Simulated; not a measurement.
Isolated molecules relaxed with PBE0-D4/def2-TZVP; ΔE leaves out vibrations. CCSD(T)/CBS adds triple-zeta CCSD(T) − MP2 to the extrapolated MP2 energy (def2 sets, frozen cores). DFT in def2-TZVPP. Each species was taken in one conformer, which may not be the lowest.

Reaction (formal exchange of groups at a B–C bond): `BCB(B)F` + `[AlH]1[SiH2][S]1` → `[BH2][Al]1[SiH2][S]1` + `BB(C)F`

Problem. Is it downhill or uphill in electronic energy at CCSD(T)/CBS, and by how much? (Estimate.)

Solution. The calculation gave: Uphill: ΔE = +30.4 kJ/mol.

Problem. What do these levels give: r2SCAN-D4, BHLYP-D4, CAM-B3LYP-D4, PBE, PBE0, r2SCANh, r2SCAN0, RPA@PBE/def2-TZVPP, MP2/def2-TZVPP, MP2/def2-QZVPP, SCS-MP2/def2-QZVPP, MP2/CBS(def2)? (An estimate is asked.)

Solution. The program gave: r2SCAN-D4 28.9, BHLYP-D4 30.8, CAM-B3LYP-D4 33.1, PBE 22.1, PBE0 26.0, r2SCANh 29.6, r2SCAN0 30.7, RPA@PBE/def2-TZVPP 29.6, MP2/def2-TZVPP 36.2, MP2/def2-QZVPP 37.3, SCS-MP2/def2-QZVPP 34.6, MP2/CBS(def2) 37.7 kJ/mol.

Problem. What do rigid-rotor, harmonic-oscillator terms from PBE0-D4/def2-TZVP frequencies (298.15 K, 1 bar) make of the CCSD(T)/CBS value? (Best estimate.)

Solution. Computed: ΔZPE = +4.3 kJ/mol, ΔH = +36.6 kJ/mol, ΔS = 16 J/(mol·K), ΔG = +31.9 kJ/mol. Modes under 50 cm⁻¹ make the entropy rough.

Largest T1 diagnostic among the species: 0.016.

Leaving LDA and LC-ωPBE aside and taking each functional with its dispersion term where it has one, the values, not all of them listed here, spread over 13.7 kJ/mol, from PBE-D4 to B97M-V. LDA lies +8.5 kJ/mol from PBE without D4. From PBE to PBE0 (25 % exact exchange), in def2-TZVPP and without D4, ΔE moves by +3.9 kJ/mol.

Wall times of runs on species here (6 to 11 atoms): PBE-D4/def2-TZVPP single point (4 runs), 1.9 to 3.8 s each; PBE0-D4/def2-TZVPP single point (4 runs), 2 to 4 s each; CAM-B3LYP-D4/def2-TZVPP single point (4 runs), 2.3 to 4.4 s each; B97M-V/def2-TZVPP single point (4 runs), 5.5 to 14 s each; PBE0-D4/def2-TZVP relaxation (4 runs), 14 to 91 s each; PBE0-D4/def2-TZVP vibrational analysis (4 runs), 59 s to 3.6 min each. They ran on 2 threads of various AMD EPYC and Arm Neoverse processors. The hosts were shared with other jobs. The program was a development build.
